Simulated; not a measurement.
Results of a calculation; reference values are marked as such.
Q: Level of theory: Dirac Kohn-Sham, PBE, spin-unpolarised, spherical densities, finite nucleus; open shells fill j = l - 1/2 first; Fermi nuclear charge, rms radius of each element as measured or else 0.836 A^(1/3) + 0.57 fm (a radial shooting solver on a logarithmic mesh with Libxc functionals). Each species is in its NIST ground configuration. Rank Rn3+, Re3+, Ta3+, Po3+, Hf3+, Tl3+, Pb3+, Bi3+, At3+, Pt3+, Au3+, W3+, Os3+, Ir3+, Hg3+ by Delta-SCF ionisation energy (eV), largest first.

A: Tl3+ 50.792, Hg3+ 48.793, Au3+ 46.780, Bi3+ 45.372, Pt3+ 44.750, Ir3+ 42.701, Pb3+ 42.674, Os3+ 40.628, At3+ 39.900, Re3+ 39.759, Rn3+ 37.721, W3+ 37.607, Po3+ 37.308, Ta3+ 35.434, Hf3+ 33.246.

Time and hardware: 30 timed runs behind this took 0.2 to 0.23 s of wall time each (median 0.22 s), on one thread (processor not recorded).
